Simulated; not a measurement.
Reactions of acetone.

Computed with an electronic-structure code on PBE0-D4/def2-TZVP structures; ΔE is electronic, products minus reactants. CBS: MP2 limit from def2 TZ/QZ plus the TZ coupled-cluster correction, frozen cores. This one scheme is used for every species. DFT in def2-TZVPP. def2 core potentials past Kr. For Ge, Se, Sn outer-core shells are correlated without core-valence functions, which leaves a few kJ/mol of doubt a bond. Scalar relativity is left out up to krypton. One conformer a species, not always the lowest.

```tsv
reaction	PBE-D4 (kJ/mol)	CCSD(T)/CBS(def2) (kJ/mol)
`CC(C)=O` + `[OH][GeH]([OH])[OH]` → `C[O][GeH]([OH])[OH]` + `CC=O`	84	87
`CC(C)=O` + `C[Se]B(O)O` → `CC[Se]B(O)O` + `CC=O`	26	24
`CC(C)=O` + `CCCC(C)=O` → `CCC(C(C)=O)C(C)=O` + CH₄	-15	-13
`CC(C)=O` + `C=C(O)Cl` → `C=C(Cl)OC` + `CC=O`	70	72
`CC(C)=O` + `BC` → `CBC(C)=O` + CH₄	-36	-23
`CC(C)=O` + `[Cl][SnH2][SeH]` → `C[Se][SnH2][Cl]` + `CC=O`	33	33
`CC(C)=O` + `OB(F)F` → `CC(=O)OB(F)F` + CH₄	-16	-8
```

Largest T1 diagnostic: 0.017, for `CBC(C)=O`.

Wall times of runs on species here: PBE0-D4/def2-TZVP vibrational analysis (11 runs), 1.7 s to 3.4 min each. They ran on 2 to 4 threads of various Arm Neoverse and Intel Xeon processors (where recorded). Some shared hosts; development build.
